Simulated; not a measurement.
Nd IV, 57 electrons, occupied as [Xe] 4f3 (the NIST ground configuration). Calculated with a radial shooting solver on a logarithmic mesh with Libxc functionals: Dirac Kohn-Sham, PBE, spin-unpolarised, spherical densities, finite nucleus; open shells fill j = l - 1/2 first; Fermi nuclear charge, rms radius 4.9123 fm.

X-ray form factor f0, the Fourier transform of the density (f0(0) = 57):

sin(theta)/lambda (1/angstrom),f0 (electrons)
0.05,56.324
0.1,54.430
0.15,51.662
0.2,48.447
0.25,45.158
0.3,42.046
0.4,36.718
0.5,32.475
0.6,28.955
0.8,23.392
1,19.556
1.25,16.501
1.5,14.296
2,10.483

The run behind this took 0.18 s on one thread (processor not recorded).
